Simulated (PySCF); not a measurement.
The PySCF input:
```python
from pyscf import gto, scf, dft

mol = gto.M(
    atom='''
C     0.062339    1.396806   -0.062237
C    -1.159576    0.786993   -0.044975
C    -1.163120   -0.611163    0.017811
N    -0.058787   -1.317215    0.058691
C     1.104098   -0.711310    0.041114
C     1.225122    0.681657   -0.020464
H    -2.091641    1.328691   -0.077042
H    -2.093610   -1.162552    0.034865
H     1.981807   -1.342571    0.076755
H     2.201776    1.139042   -0.032912
''',
    basis='6-31g**',
    charge=0,
    spin=1,
    verbose=4,
)

mf = dft.UKS(mol)
mf.xc = 'pbe0'
mf.grids.atom_grid = (99, 590)
mf.grids.prune = None
mf.kernel()
```

What does this run give for the total energy, Mulliken (on the basis functions themselves) charges in atom order, <S^2>, HOMO energy, dipole moment?


The total energy is -247.3069 Eh and the Mulliken (on the basis functions themselves) charges in atom order comes out as C1 0.05, C2 -0.19, C3 0.06, N4 -0.38, C5 0.06, C6 -0.19, H7 0.15, H8 0.15, H9 0.15, H10 0.15. The <S^2> is 0.759 and the HOMO energy is -6.67 eV. The dipole moment is 1.08 D.

These values belong to the state on which the SCF converged, which isn't shown to be the lowest.
